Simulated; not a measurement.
Reaction (cleavage of the Si–Ge bond): `[F][Ge]1([SiH3])[BH][CH2]1` + `OCCO` → `OCCO[SiH3]` + `[F][GeH]1[BH][CH2]1`

Computed with an electronic-structure code on PBE0-D4/def2-TZVP structures; ΔE is electronic, products minus reactants. CCSD(T)/CBS is the MP2 limit (def2-TZVPP, def2-QZVPP) plus CCSD(T) − MP2 in def2-TZVPP, frozen cores. This one scheme is used for every species. Functionals use def2-TZVPP. For Ge outer-core shells are correlated without core-valence functions, which leaves a few kJ/mol of doubt a bond. Scalar relativity is left out up to krypton. Each species was taken in one conformer, which may not be the lowest.

```csv
level,ΔE (kJ/mol),difference from CCSD(T)/CBS
r2SCAN-D4,-57.6,4.9
PBE0-D4,-48.5,14.0
PBE,-42.4,20.1
MP2/def2-TZVPP,-68.4,-5.9
SCS-MP2/def2-TZVPP,-73.4,-10.9
CCSD(T)/def2-TZVPP,-64.1,-1.6
HF/def2-QZVPP,-90.6,-28.1
SCS-MP2/def2-QZVPP,-73.6,-11.1
HF/CBS(def2),-90.9,-28.4
MP2/CBS(def2),-66.8,-4.3
CCSD(T)/CBS,-62.5,0
```

Largest T1 diagnostic among the species: 0.014.

In def2-TZVPP, CCSD(T) changes the Hartree–Fock value by +24.0 kJ/mol (the triples alone add +3.7 kJ/mol) and MP2 changes it by +19.6 kJ/mol. From PBE to PBE0 (25 % exact exchange), in def2-TZVPP and without D4, ΔE moves by −7.0 kJ/mol.

CCSD(T)/CBS has its own doubt, a few kJ/mol and more with outer-core shells, so smaller differences from it don't rank the levels.

Wall-clock times of runs on species here (8 to 13 atoms): PBE0-D4/def2-TZVPP single point (4 runs), 2.7 to 3.4 s each on 2 to 4 threads; CCSD(T)/def2-TZVPP single point (4 runs), 11 s to 4.6 min each on 2 to 4 threads, plus one NVIDIA H100 GPU for one of the runs. They ran on various AMD EPYC, Arm Neoverse and Intel Xeon processors. The hosts and some GPUs were shared, and the program was a development build.
